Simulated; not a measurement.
Species: the actinium ion Ac71+. Configuration: [Ar].

All-electron calculation, non-relativistic Kohn-Sham, SCAN, spin-polarised, spherical densities, point nucleus; meta-GGA in the generalised Kohn-Sham scheme; relativity is left out, which matters for an element this heavy. Program: a radial shooting solver on a logarithmic mesh with Libxc functionals.

Energy parts (hartree):
| part | energy |
|---|---|
| total | -17819.5890 |
| kinetic | 17818.7145 |
| electron-nucleus | -37124.8142 |
| Hartree | 1684.2942 |
| exchange-correlation | -197.7834 |

Orbitals (lengths in bohr, moments of r in powers of bohr; r(90%) holds 90 % of the orbital's charge):
orbital	occ.	eigenvalue (hartree)	<r^2>	r(90%)	<1/r>	<r^4>
1s	2	-3663.861	0.0003858	0.0302	88.45	3.748e-07
2s	2	-802.2569	0.005807	0.108	21.18	0.00005593
2p	6	-784.2953	0.004265	0.0956	21.15	0.00003460
3s	2	-327.1681	0.03127	0.240	8.913	0.001412
3p	6	-319.7738	0.02815	0.230	8.858	0.001188

The highest occupied level is 3p at -8701.5 eV. Summed over all electrons, <r^2> = 0.2694 bohr^2, which gives a Langevin (diamagnetic) susceptibility term of -0.213 x 10^-6 cm^3/mol. The density falls to 0.001 e/bohr^3 at r = 0.50 bohr. Virial ratio -V/T = 2.00005. The electron density at the nucleus is 5.075e+05 e/bohr^3. For comparison, the ionisation energy in NIST's Atomic Spectra Database is 8970 eV (theoretical). In exact Kohn-Sham theory the highest level is minus the ionisation energy, but local and semilocal functionals leave it too shallow, through self-interaction and a potential that decays too fast; potentials with the right tail come closer.

Time and hardware: the run behind this took 0.13 s of wall time on one thread (processor not recorded).
